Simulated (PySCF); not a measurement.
Bonds (- single, = double, # triple, : aromatic): C1-C2, C2-C3, C2=C4, C4-C5, C5-Si6. C1 carries H7, H8, H9; C3 carries H10, H11, H12; C4 carries H13; C5 carries H14, H15; Si6 carries H16, H17, H18.

Calculated, not measured (PySCF): NMR shieldings at PBE0/pcSseg-1/GIAO, structure optimised with PBE0-D3(BJ)/def2-SVP. One computed conformer, no solvent model, equivalent nuclei averaged, no relativistic terms.

Chemical shifts δ = σref − σ; 13C (σ = 184.41 ppm) against TMS, all at this level.

**Question.** Do the 13C shifts follow the atomic charges (in e)? Tabulate both.

**Answer.** 
```tsv
atoms	hybridisation	δ (ppm)	σ para (ppm)	Hirshfeld	IAO	Mulliken	ESP-fitted
C2	sp2	138.4	-215	+0.01	+0.01	-0.41	+0.41
C4	sp2	128.3	-202	-0.06	-0.17	-0.12	-0.51
C1	sp3	29.1	-91	-0.12	-0.41	-0.17	-0.65
C3	sp3	17.9	-82	-0.12	-0.42	-0.21	-0.49
C5	sp3	11.6	-80	-0.15	-0.53	-0.47	-0.14
```

Correlation coefficients of δ with charge over these carbons: Hirshfeld +0.92, IAO +0.96, Mulliken +0.09, ESP-fitted +0.49; with the paramagnetic shielding -1.00. With so few points, grouped by hybridisation, these coefficients are fragile. Charge is one influence among several: hybridisation and low-lying excitations act through the paramagnetic term.

Shifts are as computed. Against solution values, carbons near 30 ppm lie about +2 ppm off and those near 130 ppm about +5 ppm. Of 1211 compounds with measured shifts, 218 miss one by over three times the rms of a fit or turn the order of signals round; such compounds aren't used in these exercises.

Cost: the PBE0/pcSseg-1 NMR shielding run behind this (18 atoms in its input) took 20 s on one thread (processor not recorded).
